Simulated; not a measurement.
Results at the PBE0-D4/def2-TZVP geometry: size of the dipole moment (PBE/def2-TZVPP) 1.01 D; HOMO energy (ωB97M-V/def2-TZVPP) -9.41 eV; LUMO energy (PBE/def2-TZVPP) -0.90 eV.

Each molecule was computed in one conformer, which needn't be the lowest.

Task: Which molecule gave them?
A. `N[CH]([AlH2])[SiH3]`
B. `CB(O)CN`
C. `C#C[CH](O)[GeH3]`
D. `NC(=O)[SiH3]`

Result: C. The others give `N[CH]([AlH2])[SiH3]`: 1.87, -9.29, -2.23; `CB(O)CN`: 2.01, -9.19, -0.39; `NC(=O)[SiH3]`: 3.41, -9.46, -1.33.

Wall time of a run on species here: PBE0-D4/def2-TZVP vibrational analysis, 1.9 min. It ran on 2 threads of Arm Neoverse V1. Shared host; development build.
